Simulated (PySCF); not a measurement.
Ga(H)(F)2(NH3) (F₂GaH₄N), SMILES N.[GaH]([F])[F] (of its parts, which are bonded in the computed structure), neutral, multiplicity 1.

Coordinates come from a ωB97X-D3(BJ)/def2-SVP optimisation.

Method: r2SCAN/def2-TZVP in PySCF.

Symmetry labels are those of the subgroup Cs that the program uses (full group Cs).

Computed valence orbital energies around the gap with their symmetry:
```json
[
 {"orbital": "HOMO−7", "symmetry": "A'", "energy (eV)": "-12.09"},
 {"orbital": "HOMO−6", "symmetry": "A'", "energy (eV)": "-9.84"},
 {"orbital": "HOMO−5", "symmetry": "A\"", "energy (eV)": "-9.40"},
 {"orbital": "HOMO−4", "symmetry": "A'", "energy (eV)": "-9.17"},
 {"orbital": "HOMO−3", "symmetry": "A\"", "energy (eV)": "-8.40"},
 {"orbital": "HOMO−2", "symmetry": "A'", "energy (eV)": "-8.39"},
 {"orbital": "HOMO−1", "symmetry": "A\"", "energy (eV)": "-8.23"},
 {"orbital": "HOMO", "symmetry": "A'", "energy (eV)": "-7.74"},
 {"orbital": "LUMO", "symmetry": "A'", "energy (eV)": "-0.34"},
 {"orbital": "LUMO+1", "symmetry": "A'", "energy (eV)": "0.44"},
 {"orbital": "LUMO+2", "symmetry": "A\"", "energy (eV)": "1.28"},
 {"orbital": "LUMO+3", "symmetry": "A'", "energy (eV)": "1.86"}
]
```
